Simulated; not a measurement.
Results of a calculation; reference values are marked as such.
Question: These are the eigenvalues of the occupied orbitals of an atom or ion with whole-number occupations (hartree). Level of theory: scalar-relativistic Kohn-Sham, PBE, spin-polarised, spherical densities, finite nucleus; Fermi nuclear charge, rms radius of each element as measured or else 0.836 A^(1/3) + 0.57 fm (a radial shooting solver on a logarithmic mesh with Libxc functionals).

orbital  eigenvalue
1s up     -5374.551
1s down   -5374.551
2s up     -1044.024
2s down   -1044.023
2p up     -835.5655
2p down   -835.5646
3s up     -272.2668
3s down   -272.2489
3p up     -215.6001
3p down   -215.5809
3d up     -173.3400
3d down   -173.3247
4s up     -73.99171
4s down   -73.98016
4p up     -55.55235
4p down   -55.54277
4d up     -39.44811
4d down   -39.43727
4f up     -23.27149
4f down   -23.25426
5s up     -18.17036
5s down   -18.11810
5p up     -12.23855
5p down   -12.17271
5d up      -6.68825
5d down    -6.61331
6s up      -3.62477
6s down    -3.56133
6p up      -2.18550
6p down    -2.13567
5f up      -1.60826
5f down    -1.53470
7s up      -1.00914

Which element is it, and in what charge state? The configuration may be excited. Open shells, if any, are filled with parallel spins first.

Answer: Z = 101, mendelevium, charge +3: Md3+ in [Rn] 5f11 7s1. The list shows which subshells hold electrons but not how many an open one holds; the 1s level, -5374.6 hartree, gives Z - s = 103.7 by -(Z - s)^2/2, which with screening and relativity narrows Z to a few neighbours, and the depths of the outer levels then fix element, charge and occupations together.

Cost: the run behind this took 0.37 s of wall time on one thread (processor not recorded).
